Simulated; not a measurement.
The gradient vanishes at this geometry of [SeOCl]+.

```xyz
3

Se     0.1098     0.0000    -0.7196
O      1.4527     0.0000     0.1487
Cl    -1.5625     0.0000     0.5709
```
Charge +1, spin multiplicity 1.

Is this stationary point a minimum or a saddle point for PBE-D3(BJ)/def2-TZVP, restricted? Give the evidence from the Hessian.

Minimum. Harmonic wavenumbers (cm⁻¹): 258, 443, 1011. The finite-difference Hessian keeps the D3 coordination weights fixed.
